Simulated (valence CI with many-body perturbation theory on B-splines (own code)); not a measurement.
**Missing levels of Og⁸⁶⁺**

Level of theory: valence CI with perturbative core correlation (CI+MBPT): four valence electrons over a frozen Dirac-Fock core [Ar] 3d10, a basis of 11 s, 11 p, 9 d, 7 f, 5 g, 2 h, 1 i functions for each j, with the one-electron correlation potential Σ1 (screened to all orders), the two-electron term Σ2, the three-electron term Σ3, Breit, model QED; selected single and double excitations, second order for the rest (own B-spline code, finite nucleus).

No measured spectrum was set against this ion. As an estimate, large intervals hold to a few tenths of a per cent, small ones and those within an open d or f shell to about a per cent. The list stops below the first excitations out of the core. The start configuration was taken from a lighter ion of the sequence.

| Level | E (× 10³ cm⁻¹) |
| --- | --- |
| (4s^2 4p1/2^2) J=0 | 0.00 |
| (4s^2 4p1/2 4p3/2) J=1 | ? |
| (4s^2 4p1/2 4p3/2) J=2 | ? |
| (4s 4p1/2^2 4p3/2) J=2 | 12362 |
| (4s 4p1/2^2 4p3/2) J=1 | 12568 |
| (4s^2 4p1/2 4d3/2) J=2 | 13141 |
| (4s^2 4p1/2 4d3/2) J=1 | 13441 |
| (4s 4p1/2^2 4d3/2) J=1 | 14954 |
| (4s 4p1/2^2 4d3/2) J=2 | 15021 |
| (4s^2 4p1/2 4d5/2) J=2 | 15077 |
| (4s^2 4p1/2 4d5/2) J=3 | ? |
| (4s 4p1/2^2 4d5/2) J=3 | 16852 |
| (4s 4p1/2^2 4d5/2) J=2 | 16975 |
| (4s^2 4p1/2 4f5/2) J=3 | 17740 |
| (4s^2 4p1/2 4f5/2) J=2 | 17854 |
| (4s^2 4p1/2 4f7/2) J=3 | 18387 |
| (4s^2 4p1/2 4f7/2) J=4 | 18397 |
| (4s 4p1/2^2 4f5/2) J=2 | ? |
| (4s 4p1/2^2 4f5/2) J=3 | ? |
| (4s 4p1/2^2 4f7/2) J=4 | ? |

Levels are named by their leading jj configuration (3d3/2^4 stands for four electrons in 3d with j = 3/2), which in mixed levels can hold well under half, so a name can repeat and another be missing.

**Question.** The levels stand in rising order. What does the calculation give for the missing energies?

**Answer.** (4s^2 4p1/2 4p3/2) J=1 10570; (4s^2 4p1/2 4p3/2) J=2 10625; (4s^2 4p1/2 4d5/2) J=3 15100; (4s 4p1/2^2 4f5/2) J=2 19559; (4s 4p1/2^2 4f5/2) J=3 19590; (4s 4p1/2^2 4f7/2) J=4 20176.

Time and hardware: the calculation behind this took 3.7 min of wall time on one thread of Arm Neoverse V2. The host was shared with other jobs.
